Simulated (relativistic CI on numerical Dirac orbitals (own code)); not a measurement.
# Magnetism of No⁴⁺, 5f12, in a crystal field

Calculated by Dirac-Coulomb-Breit CI, orbitals from a KLI potential per configuration, model QED (radiative potential, 1s self-energy scaled to tabulated hydrogen-like ionisation energies), valence Slater integrals scaled by 0.8, one configuration in a parametric crystal field (own radial code).

Field parameters in Wybourne normalisation. The field is a parameter set, without covalency.

S is read from ⟨S²⟩ = S(S + 1).

Powder χT (cm³ K mol⁻¹) by Van Vleck's formula, with temperature-independent terms:

```csv
Field,2 K,5 K,10 K,20 K,50 K,100 K,200 K,300 K
"C2v, B20 = 1700, B22 = -560, B40 = -2460, B42 = -1120, B44 = -2760, B60 = -2610, B62 = 330, B64 = -1100, B66 = 1160 cm⁻¹",0.231,0.578,1.16,2.27,4.31,5.28,5.83,6.11
"C2v, B20 = -1790, B22 = -130, B40 = 3300, B42 = -1770, B44 = 610, B60 = -100, B62 = 80, B64 = -640, B66 = 1200 cm⁻¹",0.671,1.65,2.84,4.03,5.21,5.69,6.08,6.33
"D3d, B20 = 4950, B40 = -6300, B43 = 4640, B60 = -720, B63 = 2420, B66 = -1550 cm⁻¹",0.0483,0.121,0.242,0.483,1.21,2.39,4.11,4.94
"D3d, B20 = 2650, B40 = -5110, B43 = -4970, B60 = 2390, B63 = 1110, B66 = 1800 cm⁻¹",0.0601,0.15,0.301,0.601,1.5,2.92,4.74,5.49
"D4h, B20 = 1460, B40 = 6490, B44 = -3280, B60 = 860, B64 = -3160 cm⁻¹",0.303,0.759,1.52,2.91,4.81,5.47,5.83,6.03
"D4h, B20 = 360, B40 = -540, B44 = 2230, B60 = -1060, B64 = 3350 cm⁻¹",0.0881,0.22,0.441,0.881,2.18,3.83,5.25,5.85
```

Question: For D3d, B20 = 4950, B40 = -6300, B43 = 4640, B60 = -720, B63 = 2420, B66 = -1550 cm⁻¹: what effective moment follows at 300 K?

Answer: μ_eff = √(8χT) = 6.28 μB. The LS value g√(J(J + 1)) of the free ion's 3H_6 level is 7.56 μB. The ground level is a non-magnetic singlet, so χT starts at zero and rises through temperature-independent paramagnetism and the filling of excited levels.
